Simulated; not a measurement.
All-electron atom: Al4+ in [He] 2s1 2p6 (not the ground configuration). Method: non-relativistic Kohn-Sham, PBE, spin-unpolarised, spherical densities, point nucleus; computed with a radial shooting solver on a logarithmic mesh with Libxc functionals.

Unscreened Slater integrals over Kohn-Sham orbitals (eV). Empty in this configuration: 3s.

\begin{tabular}{lr}
integral & value \\ \hline
F0(2p,2p) & 43.847 \\
F2(2p,2p) & 20.224 \\
F0(2p,2s) & 41.902 \\
G1(2p,2s) & 25.048 \\
F0(2p,1s) & 61.571 \\
G1(2p,1s) & 8.3634 \\
F0(2p,3s) & 17.853 \\
G1(2p,3s) & 1.6166 \\
F0(2s,2s) & 40.630 \\
F0(2s,1s) & 57.361 \\
G0(2s,1s) & 4.6408 \\
F0(2s,3s) & 17.697 \\
G0(2s,3s) & 1.2765 \\
F0(1s,1s) & 212.66 \\
F0(1s,3s) & 19.915 \\
G0(1s,3s) & 0.66325 \\
F0(3s,3s) & 13.576 \\
\end{tabular}

The calculation behind this took 0.07 s of wall time on one thread (processor not recorded).
